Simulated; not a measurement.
Results of a calculation; reference values are marked as such.
Species: No V. Configuration: [Xe] 4f14 5d10 5f12 6s1.5 6p6 6f0.5 (fractional occupations, a model configuration).

Code: a radial shooting solver on a logarithmic mesh with Libxc functionals. Model: Dirac Kohn-Sham, PBE, spin-unpolarised, spherical densities, finite nucleus; open shells fill j = l - 1/2 first; Fermi nuclear charge, rms radius 5.9 fm (estimated from 0.836 A^(1/3) + 0.57 fm).

Energy parts (eV):
part                       energy
total                 -1000144.65
kinetic                1306276.18
electron-nucleus      -2652996.19
Hartree                 362391.42
exchange-correlation    -15816.06

Orbitals (lengths in bohr, moments of r in powers of bohr; r(max) is where P^2 peaks; r(90%) holds 90 % of the orbital's charge):
| orbital | occ. | eigenvalue (eV) | r(90%) | r(max) |
|---|---|---|---|---|
| 1s1/2 | 2 | -149522.5 | 0.0218 | 0.006636 |
| 2s1/2 | 2 | -29130.40 | 0.0764 | 0.04114 |
| 2p1/2 | 2 | -28244.37 | 0.0654 | 0.02831 |
| 2p3/2 | 4 | -21758.41 | 0.0810 | 0.03864 |
| 3s1/2 | 2 | -7623.715 | 0.186 | 0.1170 |
| 3p1/2 | 2 | -7206.216 | 0.178 | 0.1074 |
| 3p3/2 | 4 | -5672.024 | 0.207 | 0.1276 |
| 3d3/2 | 4 | -5015.934 | 0.184 | 0.09730 |
| 3d5/2 | 6 | -4725.909 | 0.191 | 0.1025 |
| 4s1/2 | 2 | -2090.565 | 0.387 | 0.2592 |
| 4p1/2 | 2 | -1893.977 | 0.387 | 0.2540 |
| 4p3/2 | 4 | -1473.781 | 0.441 | 0.2920 |
| 4d3/2 | 4 | -1164.223 | 0.442 | 0.2784 |
| 4d5/2 | 6 | -1090.517 | 0.457 | 0.2888 |
| 4f5/2 | 6 | -682.6363 | 0.448 | 0.2400 |
| 4f7/2 | 8 | -661.9176 | 0.455 | 0.2444 |
| 5s1/2 | 2 | -524.4309 | 0.770 | 0.5250 |
| 5p1/2 | 2 | -441.9127 | 0.797 | 0.5343 |
| 5p3/2 | 4 | -331.0832 | 0.913 | 0.6091 |
| 5d3/2 | 4 | -210.2620 | 1.01 | 0.6415 |
| 5d5/2 | 6 | -193.8982 | 1.05 | 0.6645 |
| 6s1/2 | 1.5 | -113.9982 | 1.66 | 1.087 |
| 6p1/2 | 2 | -88.0463 | 1.84 | 1.166 |
| 6p3/2 | 4 | -68.7215 | 2.16 | 1.363 |
| 5f5/2 | 6 | -59.4157 | 1.49 | 0.7682 |
| 5f7/2 | 6 | -56.7941 | 1.53 | 0.7838 |
| 6f5/2 | 0.5 | -17.5986 | 5.38 | 3.274 |
| 6f7/2 | 0 | -17.4683 | 5.43 | 3.320 |

The highest occupied level is 6f5/2 at -17.599 eV. The electron density at the nucleus is 1.449e+07 e/bohr^3. Summed over all electrons, <r^2> = 49.87 bohr^2, which gives a Langevin (diamagnetic) susceptibility term of -39.5 x 10^-6 cm^3/mol.

Timing: the run behind this needed 0.28 s of wall time on one thread (processor not recorded).
